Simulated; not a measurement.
`CB[SiH]1C[SiH2]1` + `FCS` → `CBSCF` + `C1[SiH2][SiH2]1`  (cleavage of the B–Si bond)

Gas-phase electronic energies from the program, PBE0-D4/def2-TZVP geometries. CCSD(T)/CBS is the MP2 limit (def2-TZVPP, def2-QZVPP) plus CCSD(T) − MP2 in def2-TZVPP, frozen cores. Each species was taken in one conformer, which may not be the lowest.

```csv
species,CCSD(T)/CBS(def2) energy (Eh)
`CB[SiH]1C[SiH2]1`,-684.43541
`FCS`,-537.40796
`CBSCF`,-602.09662
`C1[SiH2][SiH2]1`,-619.77066
```

Task: Work out ΔE.

Result: ΔE = (-602.09662) + (-619.77066) − (-684.43541) − (-537.40796) = -0.02391 Eh = -62.8 kJ/mol.

Largest T1 diagnostic among the species: 0.013.

In def2-TZVPP, CCSD(T) changes the Hartree–Fock value by +59.9 kJ/mol (the triples alone add +9.4 kJ/mol) and MP2 changes it by +63.8 kJ/mol. From PBE to PBE0 (25 % exact exchange), in def2-TZVPP and without D4, ΔE moves by −9.6 kJ/mol.

Wall-clock times of runs on species here: CCSD(T)/def2-TZVPP single point (4 runs), 14 s to 14 min each. They ran on 2 to 4 threads of AMD EPYC 7B13 or Arm Neoverse V1. Shared hosts; development build.
